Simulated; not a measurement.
Reactions of CH$_{6}$GeO (`O[CH2][GeH3]`).

Calculated with an electronic-structure code (gas phase, PBE0-D4/def2-TZVP geometries, no zero-point term in ΔE). CCSD(T)/CBS adds triple-zeta CCSD(T) − MP2 to the extrapolated MP2 energy (def2 sets, frozen cores). This one scheme is used for every species, atoms too. Functionals use def2-TZVPP. B3LYP here is the variant with VWN-RPA as its local correlation; programs differ in this. Open shells (•) are unrestricted, without spin–orbit coupling. Spin–orbit coupling would lower the free atoms: a little for C, O; clearly for Ge. Elements past krypton have def2 core potentials. Bonds to Ge, In are less sure, by a few kJ/mol each and by 10 to 20 or more in all where they break to atoms, as the def2 sets lack core-valence functions. Scalar relativity is left out up to krypton. Each species was taken in one conformer, which may not be the lowest.

| reaction | ωB97M-V (kcal/mol) | B3LYP-D4 (kcal/mol) | PBE-D4 (kcal/mol) | MP2/CBS(def2) (kcal/mol) | CCSD(T)/CBS(def2) (kcal/mol) |
| --- | --- | --- | --- | --- | --- |
| `O[CH2][GeH3]` + `C=N` → `C=NCO` + GeH₄ | -0.3 | -0.8 | -1.1 | 0.9 | 0.7 |
| `O[CH2][GeH3]` + `C[SiH2]N` → `C[SiH2]NCO` + GeH₄ | 1.7 | 1.3 | 1.1 | 3.7 | 2.9 |
| `O[CH2][GeH3]` → C• + Ge• + 6 H• + O• | 687.3 | 686.1 | 693.4 | 693.7 | 692.0 |
| `O[CH2][GeH3]` + `C=O` → `O=C[CH2][GeH3]` + H₂O | -25.6 | -25.2 | -26.4 | -29.2 | -27.0 |
| `O[CH2][GeH3]` + `[SiH3]S` → `[SiH3]S[CH2][GeH3]` + H₂O | -12.1 | -11.9 | -12.7 | -17.2 | -14.5 |
| `O[CH2][GeH3]` → `[CH2][GeH3]`• + `[OH]`• | 94.1 | 89.7 | 96.1 | 102.2 | 94.4 |
| `O[CH2][GeH3]` + `[F][InH2]` → `[F][InH][GeH3]` + CH₃OH | -19.2 | -20.6 | -20.8 | -20.9 | -20.3 |
| `O[CH2][GeH3]` → `C[O][GeH3]` | -11.4 | -12.3 | -10.3 | -11.6 | -11.2 |
| `O[CH2][GeH3]` → `[GeH2]` + CH₃OH | 32.2 | 29.9 | 33.6 | 37.9 | 34.3 |
| `O[CH2][GeH3]` → `[CH2]O`• + `[GeH3]`• | 71.4 | 67.6 | 69.2 | 77.7 | 74.6 |

Largest T1 diagnostic: 0.016, for `[F][InH2]`.

Wall-clock times of runs on species here (2 to 14 atoms): PBE0-D4/def2-TZVPP single point (20 runs), 0.2 to 6.5 s each; PBE-D4/def2-TZVPP single point (20 runs), 0.25 to 3.5 s each; B97M-V/def2-TZVPP single point (18 runs), 0.55 to 13 s each; wB97M-V/def2-TZVPP single point (20 runs), 0.55 to 17 s each; PBE0-D4/def2-TZVP relaxation (20 runs), 0.8 s to 1.7 min each; PBE0-D4/def2-TZVP vibrational analysis (18 runs), 0.8 s to 3.5 min each. They ran on 2 to 4 threads of various AMD EPYC, Arm Neoverse and Intel Xeon processors (where recorded). Some hosts were shared, and the program was a development build.
